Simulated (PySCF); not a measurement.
A series of related molecules.

All values: PBE0/pcSseg-1 (PySCF) at GFN2-xTB geometries, gas phase, one conformer each.

(1) Rank by HOMO energy, highest first.
A. `FC(C([Si@H]([SiH3])[SiH2][SiH3])=O)(F)F`
B. `CN[Si@H]([SiH3])[SiH2][SiH3]`
C. `CO[Si@@H]([SiH3])[SiH2][SiH3]`
D. `CN(C)[Si@H]([SiH3])[SiH2][SiH3]`

(2) Rank by dipole moment, lowest first.
A. `[CH3:1][O:2][CH2:3][Si@@H:4]([SiH3:5])[SiH2:6][SiH3:7]` with C1–O2–C3–Si4 175°, O2–C3–Si4–Si5 -78°, C3–Si4–Si6–Si7 -11°
B. `[CH3:1][N:2]([CH3:3])[Si@H:4]([SiH3:5])[SiH2:6][SiH3:7]` with C1–N2–Si4–Si5 -75°, N2–Si4–Si6–Si7 -34°
C. `[CH3:1][C:2](=[O:3])[O:4][Si@H:5]([SiH3:6])[SiH2:7][SiH3:8]` with C1–C2–O4–Si5 -176°, C2–O4–Si5–Si6 92°, O4–Si5–Si7–Si8 -35°
D. `[O:1]=[C:2]([Si@H:3]([SiH3:4])[SiH2:5][SiH3:6])[C:7]([F:8])([F:9])[F:10]` with O1–C2–Si3–Si4 85°, C2–Si3–Si5–Si6 30°

## Answers

(1) D (-6.26 eV), B (-6.71 eV), C (-7.71 eV), A (-7.92 eV).

(2) B (1.16 D), C (1.74 D), A (1.99 D), D (2.21 D).

All values together:

| SMILES | formula | μ (D) | HOMO (eV) | LUMO (eV) | lowest IAO charge (e) | highest IAO charge (e) | lowest Hirshfeld charge (e) | highest Hirshfeld charge (e) |
| --- | --- | --- | --- | --- | --- | --- | --- | --- |
| CN(C)[Si@H]([SiH3])[SiH2][SiH3] | C2H15NSi4 | 1.16 | -6.26 | -0.96 | -0.492 (N) | +0.477 (Si) | -0.176 (N) | +0.222 (Si) |
| O=C([Si@H]([SiH3])[SiH2][SiH3])C(F)(F)F | C2H9F3OSi4 | 2.21 | -7.92 | -2.49 | -0.346 (O) | +0.768 (C) | -0.160 (O) | +0.246 (C) |
| COC[Si@@H]([SiH3])[SiH2][SiH3] | C2H14OSi4 | 1.99 | -7.72 | -0.68 | -0.389 (O) | +0.328 (Si) | -0.114 (O) | +0.210 (Si) |
| CN[Si@H]([SiH3])[SiH2][SiH3] | CH13NSi4 | 1.64 | -6.71 | -0.64 | -0.662 (N) | +0.488 (Si) | -0.247 (N) | +0.220 (Si) |
| CC(=O)O[Si@H]([SiH3])[SiH2][SiH3] | C2H12O2Si4 | 1.74 | -7.94 | -1.25 | -0.560 (O) | +0.540 (Si) | -0.234 (O) | +0.249 (Si) |
| CO[Si@@H]([SiH3])[SiH2][SiH3] | CH12OSi4 | 1.24 | -7.71 | -1.26 | -0.639 (O) | +0.601 (Si) | -0.226 (O) | +0.252 (Si) |

Conformers: `[CH3:1][N:2]([CH3:3])[Si@H:4]([SiH3:5])[SiH2:6][SiH3:7]` with C1–N2–Si4–Si5 -75°, N2–Si4–Si6–Si7 -34°; `[O:1]=[C:2]([Si@H:3]([SiH3:4])[SiH2:5][SiH3:6])[C:7]([F:8])([F:9])[F:10]` with O1–C2–Si3–Si4 85°, C2–Si3–Si5–Si6 30°; `[CH3:1][O:2][CH2:3][Si@@H:4]([SiH3:5])[SiH2:6][SiH3:7]` with C1–O2–C3–Si4 175°, O2–C3–Si4–Si5 -78°, C3–Si4–Si6–Si7 -11°; `[CH3:1][NH:2][Si@H:3]([SiH3:4])[SiH2:5][SiH3:6]` with C1–N2–Si3–Si4 177°, N2–Si3–Si5–Si6 168°; `[CH3:1][C:2](=[O:3])[O:4][Si@H:5]([SiH3:6])[SiH2:7][SiH3:8]` with C1–C2–O4–Si5 -176°, C2–O4–Si5–Si6 92°, O4–Si5–Si7–Si8 -35°; `[CH3:1][O:2][Si@@H:3]([SiH3:4])[SiH2:5][SiH3:6]` with C1–O2–Si3–Si4 55°, O2–Si3–Si5–Si6 24°.

Time and hardware: 6 timed runs behind this (PBE0/pcSseg-1 NMR shielding; inputs of 18 to 22 atoms) took 58 s to 1.9 min of wall time each (median 81 s), on one thread of Arm Neoverse N1. The hosts were shared with other jobs.
